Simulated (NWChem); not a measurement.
```csv
,SMILES,formula,geometry optimised at
A,[Cl][Ga]([SH])[Cl],GaHSCl2,PBE0/def2-SVP
B,SB(Cl)Cl,BHSCl2,PBE0/def2-SVP
C,[SH][Al]([Cl])[Cl],AlHSCl2,PBE0/def2-SVP
D,[SH][In]([Cl])[Cl],InHSCl2,PBE0/def2-SVP
```

**Question.** Rank by static isotropic polarisability, lowest first, as NWChem gives it at PBE/def2-SVPD; def2 core potentials past Kr. Flexible species stand in one conformer each, which need not be the lowest.

**Answer.** B (65.5 bohr³), C (75.7 bohr³), A (80.3 bohr³), D (91.5 bohr³)
